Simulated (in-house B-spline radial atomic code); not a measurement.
Settings and results of a run for Rf62+. Computed with a radial B-spline atomic code at the basis-set limit: Dirac-Hartree-Fock, average of configuration, Fermi nucleus of rms radius 5.95324 fm.

Command:
```bash
python run_scf.py task.json out
```
Settings (nuclear radius in fm, mass in u):
```
Z                104
configuration    [Kr] 4d6
hamiltonian      dirac
method           hf
spin_polarised   False
nucleus          fermi
rms_radius       5.95324
atomic_mass      267.12179
speed_of_light   137.035999084
```

Output (hartree, bohr):
```
 radial grid: 55 intervals, B-splines of order 8, outer radius 1.6587 bohr

 iter        energy (Eh)    residual
    1      -35396.881659    1.61e+01
    2      -35575.242765    1.80e+00
    3      -35577.987215    7.68e-01
    4      -35578.501604    3.29e-01
    5      -35578.617550    4.58e-02
    6      -35578.619767    3.11e-04
    7      -35578.619767    6.18e-06
    8      -35578.619767    7.93e-08

 total energy                    -35578.61977
 kinetic                           48103.4003
 electron-nucleus                 -89721.4344
 electron-electron                  6039.4144

 first-order corrections (not in the total)
   Gaunt                            64.0443
   retardation                      -6.4813
   frequency dependence             -1.8231
   self-energy                      59.2170
   Uehling                         -18.2241
   Wichmann-Kroll                    1.0953
   recoil                            0.0406

 orbital      occ     eigenvalue          <r>       <r^2>       <1/r>       <r^4>     <1/r^2>       r_max    small
 1s1/2      2.000     -5941.7405    0.0112444 0.000181322     155.765 9.88965e-08     74132.8    0.006359  1.71e-01
 2s1/2      2.000     -1279.8551    0.0462151   0.0026082     40.6748   1.246e-05     13364.7     0.03975  4.14e-02
 2p1/2      2.000     -1243.5045    0.0366621  0.00173897     40.7696 6.81623e-06     4539.42     0.02718  4.17e-02
 2p3/2      4.000      -978.7792     0.048609   0.0028845     26.3168 1.64254e-05     956.353     0.03777  3.32e-02
 3s1/2      2.000      -432.6981      0.12013   0.0166781     14.6934 0.000422999     3292.02      0.1127  1.47e-02
 3p1/2      2.000      -416.2762     0.111888   0.0147474     14.6172 0.000348233     1176.51      0.1034  1.47e-02
 3p3/2      4.000      -351.2488     0.132095   0.0203036     10.8042 0.000639736     255.499      0.1236  1.23e-02
 3d3/2      4.000      -326.6371     0.113199   0.0149876      10.645 0.000388958      143.34     0.09411  1.21e-02
 3d5/2      6.000      -314.5604     0.118911   0.0164104     9.98932 0.000456904      122.36     0.09923  1.15e-02
 4s1/2      2.000      -199.0484     0.244653   0.0676299     6.76062  0.00639708      1067.3      0.2412  6.39e-03
 4p1/2      2.000      -191.2558     0.239538   0.0653771     6.68083   0.0060948     384.085      0.2354  6.31e-03
 4p3/2      4.000      -169.7756     0.269526   0.0824399     5.38222  0.00956325     88.4524      0.2674  5.54e-03
 4d3/2      2.400      -158.6323     0.256805   0.0756878     5.25446  0.00838377     49.5145      0.2509  5.34e-03
 4d5/2      3.600      -154.6126     0.264767   0.0802556     5.01899  0.00937435     42.7507      0.2592  5.16e-03
```


For the Dirac Hamiltonian the kinetic term is c α·p + (β - 1)c².

Cost: a run of the calculation behind this needed 0.74 s of wall time on one thread (processor not recorded).
